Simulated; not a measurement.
Reactions of CH₆S₂Si₂ (`[SiH3][SiH]1CSS1`).

Calculated with an electronic-structure code (gas phase, PBE0-D4/def2-TZVP geometries, no zero-point term in ΔE). CBS: MP2 limit from def2 TZ/QZ plus the TZ coupled-cluster correction, frozen cores. This one scheme is used for every species, atoms too. DFT in def2-TZVPP. Open shells (•) are unrestricted, without spin–orbit coupling. Spin–orbit coupling would lower the free atoms: a little for C, S, Si. Bonds to Se are less sure, by a few kJ/mol each and by 10 to 20 or more in all where they break to atoms, as the def2 sets lack core-valence functions. Scalar relativity is left out up to krypton. Each species was taken in one conformer, which may not be the lowest. Close contacts that the SMILES don't draw, and that count in the energies: S···Si 2.66 Å in `[SiH3][SiH]1CSS1`; S···Si 2.66 Å in `C1[SiH2]SS1`; S···Si 2.68 Å in `C[SiH]1CSS1`.

```
                                                                     reaction  B2PLYP (eV)  CCSD(T)/CBS(def2) (eV)
                                `[SiH3][SiH]1CSS1` → `C1[SiH2]SS1` + `[SiH2]`         2.40                    2.49
       `[SiH3][SiH]1CSS1` + `N=C[SiH3]` → `N=C([SiH3])[SiH3]` + `C1[SiH2]SS1`         0.13                    0.15
                    `[SiH3][SiH]1CSS1` + H₂Se → `[SiH3][SeH]` + `C1[SiH2]SS1`        -0.61                   -0.58
               `[SiH3][SiH]1CSS1` + `C=CNC` → `C=CN(C)[SiH3]` + `C1[SiH2]SS1`        -0.54                   -0.54
                   `[SiH3][SiH]1CSS1` + `CSCF` → `FCSC[SiH3]` + `C1[SiH2]SS1`         0.11                    0.11
                              `[SiH3][SiH]1CSS1` + CH₄ → `C[SiH]1CSS1` + SiH₄        -0.03                   -0.01
                               `[SiH3][SiH]1CSS1` + H₂ → `C1[SiH2]SS1` + SiH₄        -0.27                   -0.16
 `[SiH3][SiH]1CSS1` + `N=C[O][AlH2]` → `[AlH2][O]/C=N\[SiH3]` + `C1[SiH2]SS1`        -0.49                   -0.41
`[SiH3][SiH]1CSS1` + `[NH2][AlH][OH]` → `[OH][AlH][NH][SiH3]` + `C1[SiH2]SS1`        -0.55                   -0.50
                                `[SiH3][SiH]1CSS1` → C• + 6 H• + 2 S• + 2 Si•        35.70                   36.50
```

Largest T1 diagnostic: 0.015, for `N=C[O][AlH2]`.

Wall times of runs on species here (2 to 14 atoms): PBE0-D4/def2-TZVPP single point (19 runs), 0.05 to 5.5 s each; PBE0-D4/def2-TZVP relaxation (19 runs), 0.15 s to 1.9 min each; CCSD(T)/def2-TZVPP single point (19 runs), 0.1 s to 9.1 min each; PBE0-D4/def2-TZVP vibrational analysis (15 runs), 0.15 s to 3.8 min each. They ran on 2 to 4 threads of various AMD EPYC, Arm Neoverse and Intel Xeon processors (where recorded). Some hosts were shared with other jobs. The program was a development build.
